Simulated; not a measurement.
A made-up structure of CH₃BOS, closed shell:

```
atom    x (Å)    y (Å)    z (Å)
  B1  -0.7055   0.4915  -0.1883
  C2  -1.1581  -0.5522  -0.9420
  S3   0.2004  -1.5395  -0.5983
  O4   0.6670  -0.0767   0.3588
  H5  -1.3072   1.5142  -0.0678
  H6   0.7224  -0.2321   1.3147
  H7   1.4737   0.3599   0.0433
```

It is relaxed with PBE-D4/def2-SVP and then PBE0-D4/def2-TZVP. Atoms count as bonded within 1.22 times the sum of their covalent radii (H–H: 0.88 Å). The end point is not checked to be a true minimum.

Does its bonding change? (A judgement: the text doesn't fix the answer.)

The calculation gives: Yes. Formed: none; broken: B1–S3, S3–O4.

Where it ends: The first stage lowers the energy by 5.83 eV in 14 steps. It ends as CH₃BOS ([OH2][BH][C][S]):
```xyz
7
angstrom
B -0.5920 0.4447 -0.1430
C -0.6226 -0.8277 -0.7536
S -0.6229 -2.2503 -1.4162
O 0.7340 0.6589 0.7407
H -1.2961 1.3953 -0.1163
H 0.7772 -0.0182 1.4285
H 1.5151 0.5623 0.1804
```

Labels in which every atom is bracketed show which atoms are joined, not bond orders.

For scale, one of the runs: PBE0-D4/def2-TZVP relaxation, 148 basis functions, launched by `dft run in.yaml --threads 2 --pin off --events-out ev --progress --plain --max-ram 4352MiB`. The run took about 24 s on 2 CPU threads of an Arm Neoverse V2 (shared host).
